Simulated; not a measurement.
Computed with an electronic-structure code on PBE0-D4/def2-TZVP structures; ΔE is electronic, products minus reactants. CCSD(T)/CBS is the MP2 limit (def2-TZVPP, def2-QZVPP) plus CCSD(T) − MP2 in def2-TZVPP, frozen cores. Functionals use def2-TZVPP. For Ge outer-core shells are correlated without core-valence functions, which leaves a few kJ/mol of doubt a bond. Scalar relativity is left out up to krypton. Each species was taken in one conformer, which may not be the lowest.

Consider the ligand exchange at the Si–C bond: `C=[C]([SiH3])[GeH3]` + `NC(=O)S` → `O=C(S)N[SiH3]` + `C=[CH][GeH3]`.

Problem. Is it downhill or uphill in electronic energy at CCSD(T)/CBS, and by how much? (Estimate.)

Solution. The calculation gave: Downhill: ΔE = -48.8 kJ/mol.

Problem. What do these levels give: ωB97M-V, B2PLYP, PBE, r2SCAN, PBE0, CCSD(T)/def2-TZVPP? (Best estimate.)

Solution. The program gave: ωB97M-V -47.8, B2PLYP -49.9, PBE -39.7, r2SCAN -45.4, PBE0 -42.4, CCSD(T)/def2-TZVPP -49.5 kJ/mol.

Largest T1 diagnostic among the species: 0.015.

In def2-TZVPP, CCSD(T) changes the Hartree–Fock value by +8.3 kJ/mol (the triples alone add +1.5 kJ/mol) and MP2 changes it by +9.2 kJ/mol.

Wall-clock times of runs on species here (7 to 12 atoms): PBE0-D4/def2-TZVPP single point (4 runs), 2.1 to 3.7 s each; CCSD(T)/def2-TZVPP single point (4 runs), 36 s to 3.4 min each. They ran on 2 to 4 threads of Arm Neoverse V1 or Arm Neoverse V2 (where recorded). Some hosts were shared, and the program was a development build.
